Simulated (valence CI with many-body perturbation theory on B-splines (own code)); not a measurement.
Results of a calculation; reference values are marked as such.
# No⁵³⁺: input, log and results

Level of theory: valence CI with perturbative core correlation (CI+MBPT): three valence electrons over a frozen Dirac-Fock core [Kr] 4d10, radial functions for each j: 7 s, 7 p, 7 d, 7 f, 4 g, 2 h, with the one-electron correlation potential Σ1 (screened to all orders), the two-electron term Σ2, the three-electron term Σ3, Breit, model QED; selected single and double excitations, second order for the rest, scaled by the run's own slope (own B-spline code, finite nucleus).

Command, and the settings that its task file holds:

```sh
python run_cv.py task.json out
```

```
atom No  Z=102  mass_number=259  rms_radius_fm=5.8989
core [Kr] 4d10
valence 4f3
avg = 1
basis = M
beyond = 1
breit = 1
cap = 32000
capref = 2200
cscale = 1
de = 0.0
dress = 0
eps = 2e-08
extrap = 1
h = 0.27
hh = 1
l2 = 3
lcore = 6
maxit = 60
n2 = 5
natural = 1
nlev = 190
nno = [4, 4, 4, 5, 3, 2]
nroot = 40
nsp = [3, 3, 3, 2, 1, 0]
pt2 = 1
qed = 1
rpa = 1
s1 = 1
s2 = 1
s3 = 1
screen = 1
tol = 2e-05
whole = 1
```

It took 41 s on 1 thread of Intel(R) Xeon(R) Processor @ 2.30GHz (shared host).

Log. The first blocks belong to the next ion, which gives the ionisation energy. Fields: 2J, parity (1 odd), roots, reference size, generating configurations, candidates as configurations/state functions, variational space P, stored matrix elements, Davidson steps; e2 is the range of second-order energies in hartree. The first line gives the box (bohr), its intervals, the orbitals and the steps of their self-consistent field. Window is the range of levels sought, series limit the energy at which the first omitted orbital would enter, core excitation an estimate of the first excitation out of the core, left out the lowest levels not solved, and shifts from estimates the range by which levels moved from their first estimate, all in cm⁻¹.

```
rmax 2.8 intervals 56 orbitals 61 references ['4f3', '4f2 5s', '4f2 5p', '4f2 5d', '4f 5s2'] scf 3 t 1.1
2J=8 par=0 roots 2 ref 30 generators 2 cand 611/611 P 475/475 nnz 0 it 0
2J=8 par=0 roots 2 ref 30 generators 2 cand 166/166 P 572/572 nnz 0 it 0
   second order: generators 6 cand 69/69 e2 -0.00000 -0.00000
2J=4 par=0 roots 2 ref 45 generators 3 cand 659/659 P 554/554 nnz 0 it 0
2J=4 par=0 roots 2 ref 45 generators 3 cand 150/150 P 654/654 nnz 0 it 0
   second order: generators 4 cand 50/50 e2 -0.00000 -0.00000
2J=0 par=0 roots 2 ref 17 generators 2 cand 205/205 P 221/221 nnz 0 it 0
2J=0 par=0 roots 2 ref 17 generators 2 cand 1/1 P 222/222 nnz 0 it 0
   second order: generators 2 cand 0/0 e2 -0.00000 -0.00000
reference levels 1539, estimated 89, window 4632499 1/cm; series limit 14527060, core excitation 2895312
2J=9 par=1 roots 8 ref 117 generators 6 cand 1649/4509 P 1551/5000 nnz 6.1e+06 it 5
2J=9 par=1 roots 8 ref 117 generators 6 cand 864/2124 P 1969/6180 nnz 9e+06 it 4
   second order: generators 7 cand 446/944 e2 -0.00001 -0.00000
2J=3 par=1 roots 7 ref 110 generators 6 cand 1427/3235 P 1731/4261 nnz 4.1e+06 it 4
2J=3 par=1 roots 7 ref 110 generators 8 cand 1561/3421 P 2116/5180 nnz 5.8e+06 it 4
   second order: generators 10 cand 1992/4630 e2 -0.00001 -0.00000
2J=5 par=1 roots 8 ref 130 generators 6 cand 1816/4790 P 1698/5290 nnz 6.5e+06 it 4
2J=5 par=1 roots 8 ref 130 generators 8 cand 1785/4335 P 2138/6481 nnz 9.2e+06 it 4
   second order: generators 9 cand 2173/5918 e2 -0.00001 -0.00000
2J=11 par=1 roots 6 ref 91 generators 4 cand 1285/3206 P 1350/4259 nnz 4.6e+06 it 4
2J=11 par=1 roots 6 ref 91 generators 4 cand 735/1535 P 1662/5086 nnz 6.5e+06 it 4
   second order: generators 6 cand 1006/2082 e2 -0.00000 -0.00000
2J=13 par=1 roots 4 ref 56 generators 4 cand 698/1663 P 1290/3313 nnz 2.7e+06 it 3
2J=13 par=1 roots 4 ref 56 generators 5 cand 809/1782 P 1514/3866 nnz 3.7e+06 it 3
   second order: generators 6 cand 1151/2653 e2 -0.00000 -0.00000
2J=7 par=1 roots 8 ref 132 generators 5 cand 1843/5162 P 1571/5406 nnz 7.1e+06 it 4
2J=7 par=1 roots 8 ref 132 generators 6 cand 1832/4581 P 2012/6678 nnz 1e+07 it 4
   second order: generators 10 cand 3031/9058 e2 -0.00001 -0.00000
2J=15 par=1 roots 3 ref 29 generators 3 cand 521/1064 P 747/1947 nnz 0 it 3
...
2J=1 par=0 roots 1 ref 65 generators 3 cand 831/1312 P 1341/2190 nnz 0 it 3
   second order: generators 5 cand 2085/3264 e2 -0.00001 -0.00001
2J=11 par=0 roots 1 ref 99 generators 2 cand 1288/3659 P 928/2720 nnz 1.8e+06 it 3
2J=11 par=0 roots 1 ref 99 generators 2 cand 1117/3061 P 1223/3728 nnz 3.3e+06 it 4
   second order: generators 3 cand 1532/4095 e2 -0.00001 -0.00001
2J=13 par=0 roots 1 ref 69 generators 2 cand 932/2589 P 968/2295 nnz 0 it 3
2J=13 par=0 roots 1 ref 69 generators 2 cand 688/1925 P 1250/3116 nnz 2.4e+06 it 4
   second order: generators 4 cand 1392/3423 e2 -0.00001 -0.00001
left out: unestimated 7026393, estimated 4958953, shifts from estimates -3 to 5
operators 3.8
```

The Davidson iterations converged.

No measured spectrum was set against this ion. As an estimate, large intervals hold to a few tenths of a per cent, small ones and those within an open d or f shell to about a per cent. The list stops below the first excitations out of the core.

| Property | Result |
| --- | --- |
| Valence energy | -343.2751 hartree |
| Ionisation energy | 3025.2 eV (NIST: 2950 ± 150 eV (theoretical)) |
| Reference configurations for the orbitals | 4f3, 4f2 5s, 4f2 5p, 4f2 5d, 4f 5s2 |
| Radial orbitals | 61 |
| Box radius | 2.765 bohr |
| Largest variational space | 6678 |
| Lowest levels | (4f5/2^3) J=9/2 0, (4f5/2^3) J=3/2 69702, (4f5/2^3) J=5/2 114960, (4f5/2^2 4f7/2) J=11/2 [a] 197200, (4f5/2^2 4f7/2) J=9/2 [a] 233200, (4f5/2^2 4f7/2) J=13/2 258300, (4f5/2^2 4f7/2) J=5/2 [a] 260010, (4f5/2^2 4f7/2) J=3/2 [a] 262640, (4f5/2^2 4f7/2) J=7/2 [a] 263490, (4f5/2^2 4f7/2) J=15/2 290750, (4f5/2^2 4f7/2) J=7/2 [b] 295540, (4f5/2^2 4f7/2) J=1/2 315830, (4f5/2^2 4f7/2) J=5/2 [b] 315870, (4f5/2^2 4f7/2) J=3/2 [b] 316870 cm⁻¹ |

Levels are named by their leading jj configuration (3d3/2^4 stands for four electrons in 3d with j = 3/2), which in mixed levels can hold well under half, so a name can repeat and another be missing. Letters in brackets count levels of one name in rising energy.
